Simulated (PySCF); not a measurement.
A species of formula C6H7NOS has this rotational fingerprint, computed with PBE0/def2-SVPD in PySCF (dipole) on a GFN2-xTB geometry, gas phase:

| Property | Result |
| --- | --- |
| Rotational constants | A = 3187, B = 978.1, C = 836.1 MHz |
| Dipole components | \|μa\| = 0.86 D, \|μb\| = 1.12 D, \|μc\| = 1.48 D |
| Inertial defect | -70.86 u·Å² |
| κ | -0.88 |

Task: Which candidate fits, each taken in the one conformer that was computed?
A. `[N:1]#[C:2][C:3]1=[CH:4][S@:5](=[O:6])[CH2:7][CH2:8][CH2:9]1` with C3–C4–S5–O6 135°, C4–S5–C7–C8 -58°, S5–C7–C8–C9 76°, C7–C8–C9–C3 -47°
B. `[CH3:1][S@:2](=[O:3])[c:4]1[cH:5][cH:6][cH:7][n:8][cH:9]1` with C1–S2–C4–C5 106°
C. `[CH3:1][S:2][c:3]1[cH:4][c:5]([OH:6])[cH:7][cH:8][n:9]1` with C1–S2–C3–C4 180°, C4–C5–O6–H 0°
D. `[CH2:1]=[CH:2][CH2:3][O:4][c:5]1[cH:6][cH:7][n:8][s:9]1` with C1–C2–C3–O4 130°, C2–C3–O4–C5 73°, C3–O4–C5–C6 8°

Result: B. It is C[S@](=O)c1cccnc1, an asymmetric top, point group C1. The candidates at the same level (rigid rotor, commonest isotopes):

| SMILES | A (MHz) | B (MHz) | C (MHz) | μa (D) | μb (D) | μc (D) | Δ (u·Å²) | point group | rotor |
| --- | --- | --- | --- | --- | --- | --- | --- | --- | --- |
| N#CC1=C[S@](=O)CCC1 | 2577 | 1000 | 762.3 | 1.03 | 4.67 | 0.86 | -38.46 | C1 | asymmetric top |
| C=CCOc1ccns1 | 3616 | 775.5 | 701.3 | 3.68 | 1.21 | 0.98 | -70.80 | C1 | near-prolate asymmetric top |
| CSc1cc(O)ccn1 | 3320 | 900.2 | 711.4 | 0.60 | 0.68 | 0.00 | -3.19 | Cs | asymmetric top |
| C[S@](=O)c1cccnc1 | 3187 | 978.1 | 836.1 | 0.86 | 1.12 | 1.48 | -70.86 | C1 | asymmetric top |

`N#CC1=C[S@](=O)CCC1` has A 19 % too low; `CSc1cc(O)ccn1` has C 15 % too low; `C=CCOc1ccns1` has B 21 % too low. No structure here is proved a minimum.

Time and hardware: 4 timed runs behind this (TDDFT PBE0/def2-SVPD; inputs of 16 atoms) took 31 to 69 s of wall time each, on one thread of various AMD EPYC, Arm Neoverse and Intel Xeon processors (where recorded). Some hosts were shared with other jobs, which can slow a run.
